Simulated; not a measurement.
A made-up structure of C2H3BN, doublet:

B1  (-0.676, 1.019, -0.561)
C2  (-0.002, -0.196, -0.011)
N3  (0.046, -1.638, -0.037)
C4  (0.851, -0.980, 0.720)
H5  (-0.267, -2.599, -0.172)
H6  (-0.310, 2.091, -0.180)
H7  (1.645, -1.187, 1.427)
(Å)

It is relaxed with PBE-D4/def2-SVP and then PBE0-D4/def2-TZVP. Atoms count as bonded within 1.22 times the sum of their covalent radii (H–H: 0.88 Å). The end point is not checked to be a true minimum.

(1) Does its bonding change? (A judgement: the text doesn't fix the answer.)

Answers

(1) By the calculation: Yes. Formed: none; broken: C2–N3.

Where it ends: The first stage lowers the energy by 2.64 eV in 17 steps. It ends as C₂H₃BN ([BH][C][CH][NH]):
```xyz
7
angstrom
B -0.2351 1.4455 -0.1781
C 0.0503 0.1399 0.0599
N -0.0278 -2.2341 -0.1627
C 0.4191 -1.1737 0.3890
H 0.4032 -3.0516 0.2631
H -0.4861 2.5701 -0.3888
H 1.1630 -1.1867 1.2047
```

Labels in which every atom is bracketed show which atoms are joined, not bond orders.

For scale, one of the runs: PBE0-D4/def2-TZVP relaxation, 142 basis functions, launched by `dft run in.yaml --threads 2 --pin off --events-out ev --progress --plain --max-ram 4352MiB`. The run took about 64 s on 2 CPU threads of an Arm Neoverse V1 (shared host).
